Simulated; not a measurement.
Coupled-cluster diagnostics for BeCl2(NH3)2 (BeN₂Cl₂H₆).

Geometry of the singlet (PBE0-D4/def2-SVP):

Cartesian coordinates in Å:
```
Be -0.246 0.382 -0.491
Cl 0.632 2.114 -0.821
Cl -1.791 -0.313 -1.494
N -0.777 0.438 1.222
H -0.052 0.669 1.900
H -1.284 -0.390 1.535
H -1.443 1.213 1.228
N 1.043 -0.850 -0.691
H 0.788 -1.802 -0.428
H 1.933 -0.605 -0.257
H 1.197 -0.856 -1.702
```

Correlated methods freeze 12 core orbitals.

Task: Estimate the CCSD(T) correlation energy, the shares of MP2 and (T), T1 and the reference's ⟨S²⟩ for: charge 0, singlet, own geometry in def2-TZVP; and the rough time on 4 threads of Arm Neoverse V2 on a shared host.

Result: 
```csv
state,basis,correlation (eV),MP2 share (%),(T) share (%),T1,⟨S²⟩ (pure),wall time
"charge 0, singlet, own geometry",def2-TZVP,-27.073,90.5,3.4,0.007,0.00 (0.00),53 s
```
Customary marks for T1 are 0.02 (closed shells), 0.045 (open shells) and about 0.05 (3d metals). T1 stays under 0.02 throughout.
